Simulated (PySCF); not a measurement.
The aim was a calculation of C₆H₁₁N₂, charge +1, singlet, at a GFN2-xTB geometry with R2SCAN/STO-3G in PySCF.

The PySCF input:
```python
from pyscf import gto, scf, dft

mol = gto.Mole()
mol.atom = '''
    C    -2.68196185    0.99122374   -0.49554019
    C    -2.09887692   -0.23485872    0.20020805
    N    -0.66386583   -0.29450999    0.01786549
    C    -0.02453510   -0.79709834   -1.07331337
    C     1.31108648   -0.61086882   -0.88318533
    N     1.46584888    0.00736899    0.32043521
    C     2.72431158    0.38045671    0.90796329
    C     0.25783260    0.19065932    0.84516364
    H    -2.27351643    1.90736159   -0.07654291
    H    -3.75875413    1.00280061   -0.35869870
    H    -2.47302271    0.96907266   -1.56192062
    H    -2.31058285   -0.20007830    1.27034659
    H    -2.53345090   -1.14580533   -0.21616344
    H    -0.54762011   -1.24869866   -1.89151947
    H     2.14080897   -0.87225024   -1.50791342
    H     3.26113630    1.05838696    0.24353508
    H     2.55709078    0.87474933    1.86214129
    H     3.34039658   -0.50519784    1.06829651
    H     0.05649261    0.65256260    1.79255739
'''
mol.basis = 'sto-3g'
mol.charge = 1
mol.verbose = 4
mol.build()

mf = dft.RKS(mol)
mf.xc = 'r2scan'
mf.kernel
print('E =', mf.e_tot)
```

The log (banner, timings and long lists left out):

```
PySCF version 2.14.0

[INPUT] verbose = 4
[INPUT] num. atoms = 19
[INPUT] num. electrons = 60
[INPUT] charge = 1
[INPUT] spin (= nelec alpha-beta = 2S) = 0
[INPUT] symmetry False subgroup None
[INPUT] Mole.unit = angstrom
[INPUT] Symbol           X                Y                Z      unit          X                Y                Z       unit  Magmom
[INPUT]  1 C     -2.681961850000   0.991223740000  -0.495540190000 AA   -5.068173373032   1.873141396767  -0.936435242815 Bohr   0.0
[INPUT]  2 C     -2.098876920000  -0.234858720000   0.200208050000 AA   -3.966302547971  -0.443818658766   0.378338382433 Bohr   0.0
[INPUT]  3 N     -0.663865830000  -0.294509990000   0.017865490000 AA   -1.254524602157  -0.556543222048   0.033760883181 Bohr   0.0
[INPUT]  4 C     -0.024535100000  -0.797098340000  -1.073313370000 AA   -0.046364619439  -1.506297556945  -2.028268315134 Bohr   0.0
[INPUT]  5 C      1.311086480000  -0.610868820000  -0.883185330000 AA    2.477594372820  -1.154374767836  -1.668978390934 Bohr   0.0
[INPUT]  6 N      1.465848880000   0.007368990000   0.320435210000 AA    2.770052923200   0.013925372915   0.605534787567 Bohr   0.0
[INPUT]  7 C      2.724311580000   0.380456710000   0.907963290000 AA    5.148202764181   0.718958984153   1.715801949259 Bohr   0.0
[INPUT]  8 C      0.257832600000   0.190659320000   0.845163640000 AA    0.487232999985   0.360293897896   1.597127810041 Bohr   0.0
[INPUT]  9 H     -2.273516430000   1.907361590000  -0.076542910000 AA   -4.296323392399   3.604391025615  -0.144645136677 Bohr   0.0
[INPUT] 10 H     -3.758754130000   1.002800610000  -0.358698700000 AA   -7.103015875278   1.895018510447  -0.677842304238 Bohr   0.0
[INPUT] 11 H     -2.473022710000   0.969072660000  -1.561920620000 AA   -4.673335621730   1.831281922204  -2.951602200111 Bohr   0.0
[INPUT] 12 H     -2.310582850000  -0.200078300000   1.270346590000 AA   -4.366368774617  -0.378093190469   2.400607138375 Bohr   0.0
[INPUT] 13 H     -2.533450900000  -1.145805330000  -0.216163440000 AA   -4.787528351033  -2.165258265767  -0.408489699744 Bohr   0.0
[INPUT] 14 H     -0.547620110000  -1.248698660000  -1.891519470000 AA   -1.034852028204  -2.359698479511  -3.574453757582 Bohr   0.0
[INPUT] 15 H      2.140808970000  -0.872250240000  -1.507913420000 AA    4.045542638312  -1.648314065686  -2.849543383356 Bohr   0.0
[INPUT] 16 H      3.261136300000   1.058386960000   0.243535080000 AA    6.162654461877   2.000061488211   0.460214602924 Bohr   0.0
[INPUT] 17 H      2.557090780000   0.874749330000   1.862141290000 AA    4.832201249850   1.653036661347   3.518937043344 Bohr   0.0
[INPUT] 18 H      3.340396580000  -0.505197840000   1.068296510000 AA    6.312434683634  -0.954685556322   2.018787823729 Bohr   0.0
[INPUT] 19 H      0.056492610000   0.652562600000   1.792557390000 AA    0.106755560962   1.233164593134   3.387442529665 Bohr   0.0

nuclear repulsion = 384.424856521049
number of shells = 35
number of NR pGTOs = 153
number of NR cGTOs = 51
basis = sto-3g
ecp = {}
E = 0
```

What went wrong, and how is it mended?

mf.kernel was named but not called. No SCF is run; the script ends without an error and prints an energy of 0. Mend: mf.kernel().
```diff
 mf.xc = 'r2scan'
-mf.kernel
-print('E =', mf.e_tot)
+mf.kernel()
```
The mended run converges to -340.16691 Eh.
